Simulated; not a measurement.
CH6OSeSi (`C[SiH](O)[SeH]`) at its PBE0-D4/def2-TZVP geometry, where that method's forces vanish. Charge 0, multiplicity 1.

```xyz
10

C     0.3008    1.1175    0.7734
Si   -0.0445   -0.6023    0.1795
O     1.2710   -1.0543   -0.7001
Se   -1.9724   -0.7624   -1.0369
H    -0.5103    1.4741    1.4108
H     1.2321    1.1358    1.3455
H     0.4056    1.8016   -0.0714
H    -0.3085   -1.5440    1.3003
H     1.1854   -1.8538   -1.2225
H    -1.5594    0.2877   -1.9786
```

Question: What forces (eV/Å) does PBE-D4/def2-TZVPP give on these atoms? (Best estimate.)

Answer: Computed: 
```
C1   0.021 -0.014  0.002
Si2 -0.255  0.058  0.158
O3   0.492  0.238 -0.032
Se4 -0.299 -0.218  0.057
H5  -0.149  0.067  0.118
H6   0.176  0.019  0.114
H7   0.018  0.137 -0.153
H8  -0.053 -0.104  0.140
H9  -0.034 -0.372 -0.245
H10  0.082  0.189 -0.159
```

Wall-clock times of runs on this molecule (10 atoms): PBE-D4/def2-TZVPP single point, 1.4 s; PBE0-D4/def2-TZVP vibrational analysis, 77 s. They ran on 4 threads of Intel Xeon 6975P-C. The hosts were shared, and the program was a development build.
